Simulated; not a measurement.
A geometry optimisation was started from the structure below. SiGeF6, start arrangement: two monomers face to face.

```xyz
8

Si     0.0000     0.0000    -1.6550
Ge     0.0000     0.0000     1.6550
F      1.6800     0.0000    -1.6550
F     -0.8400     1.4549    -1.6550
F     -0.8400    -1.4549    -1.6550
F      0.8850     1.5329     1.6550
F     -1.7700     0.0000     1.6550
F      0.8850    -1.5329     1.6550
```
Charge 0, spin multiplicity 1.

Question: What does the optimisation end at, by PBE/def2-SVP, restricted as run?

Answer: After 9 energy evaluations the energy has fallen by 104.3 kcal/mol and the atoms rearrange to a network that is three-dimensional, 7 bonds (6 F with 1 neighbour, 1 Ge with 4 neighbours, 1 Si with 4 neighbours), SMILES F[Si](F)(F)[Ge]([F])([F])[F]. Against the start: Newly counted as bonds: Si1–Ge2 (3.31 → 2.38 Å). The end point (C3v): very flat minimum (lowest mode 16 cm⁻¹; its symmetry is not resolved).

Final geometry:
```xyz
8

Si     0.0000     0.0000    -1.2365
Ge     0.0001     0.0000     1.1451
F      1.5191     0.0000    -1.7749
F     -0.7596     1.3156    -1.7747
F     -0.7596    -1.3156    -1.7747
F      0.8040     1.3925     1.8054
F     -1.6080     0.0000     1.8050
F      0.8040    -1.3925     1.8054
```

Another start of this set ends 9.82 kcal/mol lower at this level (F4Si + F2Ge, closest contact Ge···F 3.48 Å; C2v). Bonds are judged by distance (1.2 times the sum of covalent radii, 1.32 for bridging hydrogen, 1.5 where pieces are held stiffly; atoms across a flat four-ring of two O, N, S or halogen bridges, and doubly bridged s-block atoms, are not joined).
